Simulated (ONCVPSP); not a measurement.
**bismuth: ONCV pseudisation with Wu-Cohen, scalar-relativistic reference atom.**

Input for ONCVPSP 4.0.1:

```
# ATOM AND REFERENCE CONFIGURATION
# atsym  z   nc   nv     iexc    psfile
  Bi 83.00   13    2  -118130      upf
#
#   n    l    f
    1    0    2.00
    2    0    2.00
    2    1    6.00
    3    0    2.00
    3    1    6.00
    3    2   10.00
    4    0    2.00
    4    1    6.00
    4    2   10.00
    4    3   14.00
    5    0    2.00
    5    1    6.00
    5    2   10.00
    6    0    2.00
    6    1    2.00
#
# PSEUDOPOTENTIAL AND OPTIMIZATION
# lmax
    2
#
#   l,   rc,      ep,       ncon, nbas, qcut
    0    1.95    0.00    5    8    3.60
    1    1.60    0.00    3    6    6.00
    2    1.60    0.22    4    7    5.20
#
# LOCAL POTENTIAL
# lloc, lpopt,  rc(5),   dvloc0
    1    5    1.60    0.00
#
# VANDERBILT-KLEINMAN-BYLANDER PROJECTORs
# l, nproj, debl
    0    2    3.20
    1    0    3.40
    2    2    0.30
#
# MODEL CORE CHARGE
# icmod, fcfact, rcfact
    1    0.75    0.00
#
# LOG DERIVATIVE ANALYSIS
# epsh1, epsh2, depsh
   -2.00    5.00    0.02
#
# OUTPUT GRID
# rlmax, drl
    6.00    0.01
#
# TEST CONFIGURATIONS
# ncnf
    4
# nvcnf
#   n    l    f
    2
    6    0    2.00
    6    1    3.00
#
    2
    6    0    2.00
    6    1    1.00
#
    2
    6    0    2.00
    6    1    0.00
#
    2
    6    0    1.00
    6    1    4.00
#
```

Command:

```bash
oncvpsp.x < Bi.dat > Bi.out
```

Output (shortened: citation, most of the input echo, consistency checks and plot data are left out):

```
ONCVPSP  (Optimized Norm-Conservinng Vanderbilt PSeudopotential)
scalar-relativistic version 4.0.1

#   n    l    f        energy (Ha)
    1    0    2.00    -3.3327860E+03
    2    0    2.00    -5.9904134E+02
    2    1    6.00    -5.1240489E+02
    3    0    2.00    -1.4482416E+02
    3    1    6.00    -1.2007970E+02
    3    2   10.00    -9.5246226E+01
    4    0    2.00    -3.3465888E+01
    4    1    6.00    -2.5360011E+01
    4    2   10.00    -1.6102707E+01
    4    3   14.00    -5.9093749E+00
    5    0    2.00    -6.0994491E+00
    5    1    6.00    -3.8214891E+00
    5    2   10.00    -1.2923857E+00
    6    0    2.00    -8.1635895E-01
    6    1    2.00    -4.2239279E-01

Reference configufation results
  iterations    23
  all-electron total energy (Ha)   -2.15291139D+04

Begin loop to  construct optimized pseudo wave functions
and semi-local pseudopoentials for all angular momenta

   Wellstate for l =  0  n =  8
     eigenvalue =   2.3836
     asymptotic potential =   2.8836
     half-point radius =  3.3910

Calculating optimized projector #   1

 for l=   0

    Fraction of norm inside rc  0.439079
    Optimizing pswf for qcut=   3.61 a_B^-1,  ecut=   6.51 Ha
    Residual kinetic energy error=  2.09D-03 Ha
 ERROR pspot:  first pseudo wave function has node,          program will stop
 ERROR pspot: try changing psp parameters for this l
```

The run stopped because the optimised pseudo-wave of the first projector has a node, so the radial equation cannot be inverted for a potential.

The run took about 0.31 s on one core of a shared server CPU.
